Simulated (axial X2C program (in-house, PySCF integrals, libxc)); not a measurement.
Working with the constants of TsF⁻

A bond curve at the PBE0 level, with spin–orbit coupling, was computed with an axial X2C code built on PySCF integrals (basis Ts dyall-acv3z [15s17p12d9f1g], F dyall-av3z [7s6p3d2f] (cores contracted in-house)) for the state Ω = 1/2 (⟨Sz⟩ = 0.28, ⟨Lz⟩ = 0.22 at PBE0). Its fit gives Re = 2.4669 Å, ωe = 281.9 cm⁻¹, ωexe = 2.17 cm⁻¹ and αe = 1.454e-03 cm⁻¹; the masses are 294.0000 and 18.9984 u. Two-component means X2C with spin–orbit coupling and atomic mean-field Coulomb and Gaunt terms.

(1) Find the reduced mass, Be and the force constant.

(2) A Morse curve ties αe to the other constants (Pekeris). How well does that hold?

(3) Estimate the centrifugal constant by the Kratzer relation.

(4) Where do the fundamental and the first overtone lie?

(5) Estimate De from a Morse curve and compare with the computed well depth of 1.451 eV to Ts + F-.

Occupations by symmetry block were frozen at the best pattern of an incomplete PBE0 search. Dissociation energies refer to the lowest single-determinant-based atoms at the same level and basis. Density functionals use the spin component along the axis (collinear). Without a current term, density functionals place determinants with orbital angular momentum somewhat too high. The highest occupied level of some functionals is positive through self-interaction error; at Hartree–Fock it is bound.

## Answers

(1) From the PBE0 values: μ = 17.8452 u. Be = 16.8576/(μ Re²) = 0.1552 cm⁻¹. k = 5.8918×10⁻⁷ μ ωe² = 0.836 mdyn/Å.

(2) αe(Morse) = 6Be²/ωe × (√(ωexe/Be) − 1) = 1.405e-03 cm⁻¹; the PBE0 curve gives 1.454e-03 cm⁻¹, a ratio of 0.97.

(3) D = 4Be³/ωe² = 1.88e-07 cm⁻¹.

(4) ν(1←0) = ωe − 2ωexe = 277.6 cm⁻¹; ν(2←0) = 2ωe − 6ωexe = 550.8 cm⁻¹.

(5) De(Morse) = ωe²/(4ωexe) = 1.135 eV against 1.451 eV computed, a ratio of 0.78. The extrapolation falls short: long-range attraction (ionic or ion–induced dipole) or a change of character along the curve can cause this.

Run time: the calculation behind this (2 atoms in its input) took 18 s of wall time on one thread of Arm Neoverse V1. The host was shared with other jobs, which can slow a run.
